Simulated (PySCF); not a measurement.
Isomers of C5H9FO, one GFN2-xTB conformer each. Single-point energies are computed at PBE0/pcSseg-1 (PySCF, gas phase, no added dispersion term), electronic only.

Question: Rank them by PBE0/pcSseg-1 energy, lowest first (kJ/mol).
A. `[CH3:1][CH:2]([CH3:3])[O:4]/[CH:5]=[CH:6]/[F:7]` with C1–C2–O4–C5 159°, C2–O4–C5–C6 0°
B. `[F:1][CH2:2][CH2:3][CH:4]1[CH2:5][O:6][CH2:7]1` with F1–C2–C3–C4 65°, C2–C3–C4–C5 177°
C. `[CH3:1][CH2:2]/[C:3]([F:4])=[CH:5]/[O:6][CH3:7]` with C1–C2–C3–F4 -74°, C3–C5–O6–C7 0°

Answer: A (0.0), C (0.7), B (10.9).

As drawn, the lowest has a C=C bond outside aromatic rings, which the highest lacks; the highest has a four-membered ring, which the lowest lacks. Neighbours about 10 kJ/mol apart or less (CC(C)O/C=C/F and CC/C(F)=C/OC; CC/C(F)=C/OC and FCCC1COC1) can change places with a better method, another conformer or zero-point energy. GFN2-xTB itself gives, in the same order: 3.6, 11.1, 0.0. GFN2-xTB puts FCCC1COC1 lowest instead; measured from each level's own lowest isomer, the values differ by up to 10.9 kJ/mol (FCCC1COC1: 0.0 against 10.9).

Which frontier levels, dipoles and rotational constants go with these structures?

```csv
SMILES,"HOMO (eV, PBE0/pcSseg-1)",LUMO (eV),dipole (D),"A, B, C (MHz)"
CC(C)O/C=C/F,-6.49,0.95,2.47,"6146, 1277, 1157"
CC/C(F)=C/OC,-6.26,1.06,0.58,"5688, 1491, 1309"
FCCC1COC1,-7.17,1.37,1.60,"6684, 1356, 1301"
```

Timing: 3 timed runs behind this (PBE0/pcSseg-1 NMR shielding; inputs of 16 atoms) took 19 to 46 s of wall time each, on one thread of Arm Neoverse N1 or Arm Neoverse V1. The hosts were shared with other jobs, which can slow a run.
